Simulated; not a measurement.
Cm II, 95 electrons, occupied as [Rn] 5f7 7s2.

All-electron calculation, scalar-relativistic Kohn-Sham, LB94 model potential, spin-polarised, spherical densities, finite nucleus; open shells are filled with parallel spins first (spin-orbit coupling, left out, can overturn this in heavy ions); Fermi nuclear charge, rms radius 5.8153 fm. Program: a radial shooting solver on a logarithmic mesh with Libxc functionals.

Energy parts (eV):
kinetic: 1018457.44
electron-nucleus: -2167380.52
Hartree: 313800.25
(The LB94 potential has no energy functional, so no total or exchange-correlation energy is given.)

Orbitals (lengths in bohr, moments of r in powers of bohr; <r^-3> diverges for s and p1/2; r(max) is where P^2 peaks):
| orbital | occ. | eigenvalue (eV) | r(max) | <1/r> | <r> | <r^-3> |
|---|---|---|---|---|---|---|
| 1s up | 1 | -129102.7 | 0.007503 | 132.7 | 0.01279 | - |
| 1s down | 1 | -129102.7 | 0.007503 | 132.7 | 0.01279 | - |
| 2s up | 1 | -24577.78 | 0.04514 | 31.33 | 0.05363 | - |
| 2s down | 1 | -24577.81 | 0.04514 | 31.33 | 0.05363 | - |
| 2p up | 3 | -20119.99 | 0.03905 | 25.56 | 0.05056 | 57380 |
| 2p down | 3 | -20120.02 | 0.03905 | 25.56 | 0.05056 | 57380 |
| 3s up | 1 | -6310.880 | 0.1282 | 11.50 | 0.1385 | - |
| 3s down | 1 | -6310.660 | 0.1282 | 11.50 | 0.1385 | - |
| 3p up | 3 | -5086.074 | 0.1320 | 9.893 | 0.1436 | 14140 |
| 3p down | 3 | -5085.789 | 0.1320 | 9.893 | 0.1436 | 14140 |
| 3d up | 5 | -4088.207 | 0.1081 | 9.134 | 0.1309 | 1510 |
| 3d down | 5 | -4088.026 | 0.1081 | 9.135 | 0.1309 | 1510 |
| 4s up | 1 | -1662.029 | 0.2850 | 5.022 | 0.2990 | - |
| 4s down | 1 | -1661.349 | 0.2850 | 5.020 | 0.2991 | - |
| 4p up | 3 | -1263.871 | 0.3067 | 4.370 | 0.3237 | 3780 |
| 4p down | 3 | -1263.405 | 0.3068 | 4.368 | 0.3238 | 3775 |
| 4d up | 5 | -885.0248 | 0.3095 | 3.952 | 0.3348 | 372.0 |
| 4d down | 5 | -884.6308 | 0.3096 | 3.950 | 0.3350 | 371.4 |
| 4f up | 7 | -492.1297 | 0.2661 | 3.622 | 0.3266 | 85.15 |
| 4f down | 7 | -491.6222 | 0.2662 | 3.619 | 0.3268 | 85.04 |
| 5s up | 1 | -389.2253 | 0.5832 | 2.317 | 0.6115 | - |
| 5s down | 1 | -389.2440 | 0.5829 | 2.321 | 0.6106 | - |
| 5p up | 3 | -262.4324 | 0.6515 | 1.977 | 0.6919 | 949.6 |
| 5p down | 3 | -261.9272 | 0.6507 | 1.984 | 0.6899 | 957.4 |
| 5d up | 5 | -136.0379 | 0.7320 | 1.650 | 0.8050 | 76.87 |
| 5d down | 5 | -134.7949 | 0.7299 | 1.661 | 0.8004 | 78.13 |
| 5f up | 7 | -21.8616 | 0.9174 | 1.107 | 1.196 | 8.755 |
| 5f down | 0 | -19.4680 | 0.9062 | 1.118 | 1.193 | 9.041 |
| 6s up | 1 | -71.4781 | 1.225 | 0.9967 | 1.332 | - |
| 6s down | 1 | -68.3464 | 1.221 | 0.9963 | 1.335 | - |
| 6p up | 3 | -40.6237 | 1.473 | 0.7861 | 1.648 | 157.9 |
| 6p down | 3 | -37.7898 | 1.479 | 0.7760 | 1.668 | 152.9 |
| 7s up | 1 | -15.1049 | 2.907 | 0.3875 | 3.266 | - |
| 7s down | 1 | -14.1868 | 2.981 | 0.3740 | 3.373 | - |

The highest occupied level is 7s down at -14.187 eV. The configuration is held as typed, so some empty levels lie below it. The electron density at the nucleus is 9.667e+06 e/bohr^3 (large components only). The density falls to 0.001 e/bohr^3 at r = 4.69 bohr. Spin moment in Bohr magnetons: 7. Summed over all electrons, <r^2> = 75.01 bohr^2, which gives a Langevin (diamagnetic) susceptibility term of -59.4 x 10^-6 cm^3/mol.

Timing: the calculation behind this took 2.6 s of wall time on one thread (processor not recorded).
